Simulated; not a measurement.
Computed with an electronic-structure code on PBE0-D4/def2-TZVP structures; ΔE is electronic, products minus reactants. CCSD(T)/CBS is the MP2 limit (def2-TZVPP, def2-QZVPP) plus CCSD(T) − MP2 in def2-TZVPP, frozen cores. Functionals use def2-TZVPP.

`CB([SiH3])Cl` → `BC([SiH3])Cl`  (isomerisation)

```json
{"species": "`CB([SiH3])Cl`", "CAM-B3LYP-D4 energy (Eh)": "-816.31484"}
{"species": "`BC([SiH3])Cl`", "CAM-B3LYP-D4 energy (Eh)": "-816.25785"}
```

(1) Work out ΔE.

Largest T1 diagnostic among the species: 0.012.

## Answers

(1) ΔE = (-816.25785) − (-816.31484) = 0.05699 Eh = +35.8 kcal/mol. CCSD(T)/CBS gives +35.5 kcal/mol.

Leaving LDA and LC-ωPBE aside and taking each functional with its dispersion term where it has one, the values, not all of them listed here, spread over 4.5 kcal/mol, from ωB97M-V to B97M-V. At CCSD(T), def2-SVP lies +4.8 kcal/mol from the extrapolated value and def2-TZVPP +0.5 kcal/mol.

Wall times of runs on species here: PBE0-D4/def2-TZVP vibrational analysis (2 runs), 4.4 to 7.9 min each. They ran on 2 threads of Intel Xeon Platinum 8259CL (where recorded). Some shared hosts; development build.
